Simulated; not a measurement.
Relaxation of Cl₂F₂H₅HfNSi (12 atoms, charge 0, multiplicity 1), to a largest force component of 0.03 eV/Å in at most 50 steps.

All numbers below come from an electronic-structure code, RHF/def2-SVP.

```xyz
12
Properties=species:S:1:pos:R:3:forces:R:3
Hf 0.443 0.400 -0.598 0.45 1.15 0.89
Cl 0.657 -0.179 3.072 -0.01 1.38 -0.57
Cl 2.117 -1.284 -0.775 -0.03 0.03 0.02
F 0.107 1.098 -2.337 0.02 -0.01 0.03
F -1.259 -0.220 0.009 0.07 0.04 -0.04
N 1.130 2.058 0.601 -0.52 -1.11 -0.98
H 2.043 1.951 1.021 0.02 -0.01 -0.02
Si 0.583 3.718 0.585 -0.06 0.23 -0.09
H -0.630 3.778 -0.297 0.28 -0.03 0.22
H 0.204 4.184 1.954 0.06 -0.05 -0.21
H 1.640 4.637 0.054 -0.26 -0.18 0.11
H 0.648 1.052 2.570 -0.02 -1.43 0.63
```

Where does it end, and by what steps?

The run ended unconverged. The force dipped under the threshold on the way, but the program's further checks kept it going. After 49 steps the energy has fallen by 0.343 eV; H12 moved furthest, 2.02 Å.

| step | energy less start (eV) | largest force component (eV/Å) | accepted |
| --- | --- | --- | --- |
| 0 | 0.0000 | 1.432 | yes |
| 2 | -0.1475 | 1.454 | yes |
| 4 | -0.1901 | 1.020 | no |
| 6 | -0.2190 | 0.419 | yes |
| 8 | -0.2344 | 0.156 | yes |
| 10 | -0.2413 | 0.116 | yes |
| 12 | -0.2547 | 0.152 | yes |
| 14 | -0.2604 | 0.100 | yes |
| 16 | -0.2706 | 0.398 | yes |
| 18 | -0.2881 | 0.631 | yes |
| 20 | -0.2979 | 0.217 | yes |
| 22 | -0.3078 | 0.067 | yes |
| 24 | -0.2968 | 0.999 | no |
| 26 | -0.3116 | 0.449 | no |
| 28 | -0.3144 | 0.197 | yes |
| 30 | -0.3179 | 0.030 | yes |
| 32 | -0.3212 | 0.157 | yes |
| 34 | -0.3241 | 0.157 | yes |
| 36 | -0.3270 | 0.176 | yes |
| 38 | -0.3310 | 0.213 | yes |
| 40 | -0.3335 | 0.102 | yes |
| 42 | -0.3357 | 0.166 | yes |
| 44 | -0.3374 | 0.183 | yes |
| 46 | -0.3407 | 0.131 | yes |
| 48 | -0.3421 | 0.051 | yes |
| 49 | -0.3425 | 0.047 | yes |

```xyz
12
Properties=species:S:1:pos:R:3
Hf 0.219 0.598 -0.331
Cl 1.391 -0.418 3.088
Cl 2.088 -0.647 -1.157
F -0.850 1.161 -1.809
F -0.855 -0.475 0.862
N 0.788 2.304 0.615
H 1.103 2.161 1.565
Si 0.874 3.990 0.146
H 0.533 4.070 -1.292
H -0.077 4.821 0.923
H 2.236 4.531 0.364
H 0.230 -0.902 2.885
```

Run time: 2.8 min on 4 threads of Intel(R) Xeon(R) Platinum 8488C (Sapphire Rapids), with other jobs on the host, peak memory 0.49 GiB.
